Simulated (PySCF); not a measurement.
An unknown shows these calculated signals:

¹H NMR (400 MHz, computed): δ 3.26 (s, 4H), 2.89 (s, 6H).

¹³C{¹H} NMR (computed): δ 161.6 (C), 47.4 (CH2), 32.4 (CH3).

- NMR shieldings at PBE0/pcSseg-1/GIAO
- structure optimised with GFN2-xTB
- program: PySCF 2.14
- in vacuum, relativity neglected, a single conformation, fast rotation and ring inversion assumed for equivalent nuclei

Scale: TMS for ¹H (31.72 ppm) and ¹³C (186.93 ppm) (reference shieldings calculated alike).

Problem. Which of these does the molecule contain: a nitrile, a Si–H bond, an N-methyl group, a Si–CH3 group?

Solution. 
- A nitrile: no.
- A Si–H bond: no.
- An N-methyl group: yes (δC 32.4; δH 2.89 (s)).
- A Si–CH3 group: no.

The data belong to DMI[e], C₅H₁₀N₂O; they needn't prove each group on their own.

Carbon signals by region: 1 in the far downfield region (above 160 ppm), 2 below 50 ppm. Above 160 ppm: 161.6, urea carbonyl carbon.

Shifts are as computed. Against solution values, carbons near 30 ppm lie about +3 ppm off and those near 130 ppm about +5 ppm. Of 1211 compounds with measured shifts, 218 miss one by over three times the rms of a fit or turn the order of signals round; such compounds aren't used in these exercises. No couplings were computed; multiplicities are counted from neighbouring protons, with m where these are inequivalent, close in shift, in a saturated or five-membered ring or joined by F or P, and br s for small geminal =CH2 splittings.

The PBE0/pcSseg-1 NMR shielding run behind this (18 atoms in its input) needed 21 s of wall time on one thread of Arm Neoverse V2, with a peak memory of 0.84 GiB. The host was shared with other jobs.
